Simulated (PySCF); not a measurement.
Bonding in `CO[SiH2][SiH](N)N`

Compound: CH10N2OSi2.
SMILES with atom numbers: `[CH3:1][O:2][SiH2:3][SiH:4]([NH2:5])[NH2:6]` (hydrogens: H7, H8, H9 on C1; H10, H11 on Si3; H12 on Si4; H13, H14 on N5; H15, H16 on N6)

Geometry (GFN2-xTB, Å), atoms numbered from 1 in this order:
```xyz
16
CH10N2OSi2 angstrom
C      2.696   -0.034   -0.300
O      1.928   -0.952    0.409
Si     0.459   -0.731    1.072
Si    -1.056    0.064   -0.473
N     -2.601   -0.737   -0.493
N     -1.264    1.758   -0.188
H      3.476   -0.581   -0.832
H      3.165    0.680    0.383
H      2.088    0.520   -1.020
H      0.576    0.128    2.272
H      0.269   -2.105    1.536
H     -0.667   -0.010   -1.894
H     -2.641   -1.686   -0.827
H     -3.195   -0.651    0.318
H     -1.279    2.104    0.758
H     -1.960    2.242   -0.732
```

Bond orders from the PBE0/pcSseg-1 density (PySCF). Geometry: GFN2-xTB, one conformer, isolated molecule.

Q: How far do the computed orders between heavy atoms stray from the drawn ones?

A: The largest departure is 0.140, at Si3–Si4 (drawn single, 0.860). Drawn single, order below 0.88: Si3–Si4 (0.860).

Q: Set the Mayer orders of the bonds beside their lengths.

A: 
| bond | drawn as | length (Å) | Mayer order |
| --- | --- | --- | --- |
| C1–O2 | single | 1.391 | 0.907 |
| O2–Si3 | single | 1.627 | 0.958 |
| Si3–Si4 | single | 2.306 | 0.860 |
| Si4–N5 | single | 1.740 | 0.979 |
| Si4–N6 | single | 1.731 | 1.037 |
| C1–H7 | single | 1.091 | 0.972 |
| C1–H8 | single | 1.094 | 0.966 |
| C1–H9 | single | 1.093 | 0.956 |
| Si3–H10 | single | 1.480 | 0.874 |
| Si3–H11 | single | 1.463 | 0.934 |
| Si4–H12 | single | 1.474 | 0.920 |
| N5–H13 | single | 1.007 | 0.949 |
| N5–H14 | single | 1.008 | 0.950 |
| N6–H15 | single | 1.007 | 0.948 |
| N6–H16 | single | 1.008 | 0.945 |

Bonds between the same two heavy elements. N–Si: lowest Si4–N5 (0.979, 1.740 Å), highest Si4–N6 (1.037, 1.731 Å).

Q: Sum the orders of all bonds at each heavy atom with more than one neighbour and set the sums beside the valence in the SMILES.

A: C1 3.801 (drawn 4), O2 1.865 (drawn 2), Si3 3.626 (drawn 4), Si4 3.796 (drawn 4), N5 2.878 (drawn 3), N6 2.930 (drawn 3). Orders between atoms that aren't bonded are not in these sums.

For a closed shell the Mayer order of atoms A and B is Σ (PS)μν (PS)νμ over the basis functions μ on A and ν on B, with P the density and S the overlap matrix.

Timing: the PBE0/pcSseg-1 NMR shielding run behind this (16 atoms in its input) took 16 s on one thread of Arm Neoverse V2, with a peak memory of 0.75 GiB. The host was shared with other jobs, which can slow a run.
